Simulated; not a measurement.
Results of a calculation; reference values are marked as such.
Cf I, configuration [Rn] 5f10 7s2 (the NIST ground configuration). Code: a radial shooting solver on a logarithmic mesh with Libxc functionals. Model: Dirac Kohn-Sham, PBEsol, spin-unpolarised, spherical densities, finite nucleus; open shells fill j = l - 1/2 first; Fermi nuclear charge, rms radius 5.84 fm (estimated from 0.836 A^(1/3) + 0.57 fm).

Unscreened Slater integrals over Kohn-Sham orbitals (hartree). Large and small components are both included. Empty in this configuration: 7p1/2.

F0(5f7/2,5f7/2): 0.74707
F2(5f7/2,5f7/2): 0.36076
F4(5f7/2,5f7/2): 0.23283
F6(5f7/2,5f7/2): 0.17006
F0(5f7/2,7s1/2): 0.29353
G3(5f7/2,7s1/2): 0.016812
F0(5f7/2,5f5/2): 0.76228
F2(5f7/2,5f5/2): 0.36920
F4(5f7/2,5f5/2): 0.23861
G2(5f7/2,5f5/2): 0.36861
G4(5f7/2,5f5/2): 0.23832
G6(5f7/2,5f5/2): 0.17420
F0(5f7/2,6p3/2): 0.58451
F2(5f7/2,6p3/2): 0.25011
G2(5f7/2,6p3/2): 0.16498
G4(5f7/2,6p3/2): 0.12014
F0(5f7/2,7p1/2): 0.21868
G4(5f7/2,7p1/2): 0.0068669
F0(7s1/2,7s1/2): 0.23022
F0(7s1/2,5f5/2): 0.29457
G3(7s1/2,5f5/2): 0.015038
F0(7s1/2,6p3/2): 0.28540
G1(7s1/2,6p3/2): 0.033202
F0(7s1/2,7p1/2): 0.19063
G1(7s1/2,7p1/2): 0.11523
F0(5f5/2,5f5/2): 0.77822
F2(5f5/2,5f5/2): 0.37845
F4(5f5/2,5f5/2): 0.24503
F0(5f5/2,6p3/2): 0.59161
F2(5f5/2,6p3/2): 0.24860
G2(5f5/2,6p3/2): 0.15785
G4(5f5/2,6p3/2): 0.11595
F0(5f5/2,7p1/2): 0.21914
G2(5f5/2,7p1/2): 0.0071888
F0(6p3/2,6p3/2): 0.51668
F2(6p3/2,6p3/2): 0.28026
F0(6p3/2,7p1/2): 0.21497
G2(6p3/2,7p1/2): 0.010026
F0(7p1/2,7p1/2): 0.16729

Time and hardware: the run behind this took 0.21 s of wall time on one thread of Arm Neoverse V2. The host was shared with other jobs, which can slow a run.
